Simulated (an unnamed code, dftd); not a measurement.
Reaction: SiPH4 (SMILES [SiH3][PH], doublet) → SiPH4- (SMILES [SiH3][PH-]) (an electron is taken up)
Each species at its own B3LYP-D3(BJ)/def2-TZVP minimum (unnamed code).

Quantity: adiabatic electron affinity (electronic), positive where energy is released, in eV. Radicals and triplets start from unrestricted determinants; spin-orbit coupling is neglected. Correlated methods leave the cores frozen. No relativity. Double hybrids freeze cores in their MP2 part. def2-TZVPD holds few diffuse functions, which lowers the functionals' binding of the extra electron.

```
level                            program  adiabatic electron affinity (eV)
------------------------  --------------  --------------------------------
PBE/def2-TZVPD                   unnamed                              1.78
r2SCAN/def2-TZVPD                unnamed                              1.71
B3LYP-D3(BJ)/def2-TZVPD  unnamed + dftd3                              1.76
PBE0-D4/def2-TZVPD       unnamed + dftd4                              1.76
r2SCANh/def2-TZVPD               unnamed                              1.70
CAM-B3LYP/def2-TZVPD             unnamed                              1.72
B2PLYP-D3(BJ)/def2-TZVPD  unnamed + dftd3                              1.70
B2PLYP/def2-TZVPD                unnamed                              1.70
B2GP-PLYP/def2-TZVPD             unnamed                              1.70
MP2/aug-cc-pV(D+d)Z              unnamed                              1.71
CCSD(T)/aug-cc-pV(D+d)Z          unnamed                              1.66
CCSDT(Q)/aug-cc-pV(D+d)Z         unnamed                              1.67
```
